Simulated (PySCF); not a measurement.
H2Sb, charge +1, singlet, at a GFN2-xTB geometry (a state made from the parent by changing its charge) (core potentials on Sb), atoms displaced at random by about 0.05 Å a coordinate. Base run: PySCF with B3LYP/def2-SVP.

The PySCF input:
```python
from pyscf import gto, scf, dft
from pyscf.geomopt import geometric_solver

mol = gto.Mole()
mol.atom = '''
    Sb    0.104585    0.066811    0.020856
    H    -1.199412   -1.039290    0.014976
    H     1.129140   -1.078451   -0.063288
'''
mol.basis = 'def2-svp'
mol.ecp = {'Sb': 'def2-svp'}
mol.charge = 1
mol.spin = 0
mol.verbose = 3
mol.build()

def method(m):
    mf = dft.RKS(m)
    mf.xc = 'b3lyp'
    return mf

conv, mol_eq = geometric_solver.kernel(method(mol), maxsteps=100)
print('optimisation converged:', conv)
print(mol_eq.tostring(format='xyz'))
mf = method(mol_eq)
mf.kernel()
```

Each row names what was changed in the base input (with any setting that the change needs).

```json
[
 {"change": "base", "ΔE vs base (kcal/mol)": "0.000", "optimiser steps": "5", "core-seconds (rough)": "10"},
 {"change": "coordsys = cart", "ΔE vs base (kcal/mol)": "0.000", "optimiser steps": "9", "core-seconds (rough)": "20"},
 {"change": "convergence_set = TURBOMOLE", "ΔE vs base (kcal/mol)": "0.000", "optimiser steps": "6", "core-seconds (rough)": "20"},
 {"change": "convergence_set = GAU_LOOSE", "ΔE vs base (kcal/mol)": "0.000", "optimiser steps": "5", "core-seconds (rough)": "20"},
 {"change": "trust = 0.02", "ΔE vs base (kcal/mol)": "0.000", "optimiser steps": "7", "core-seconds (rough)": "20"},
 {"change": "trust = 0.5", "ΔE vs base (kcal/mol)": "0.000", "optimiser steps": "6", "core-seconds (rough)": "10"},
 {"change": "convergence_set = GAU_VERYTIGHT", "ΔE vs base (kcal/mol)": "0.000", "optimiser steps": "21", "core-seconds (rough)": "40"}
]
```
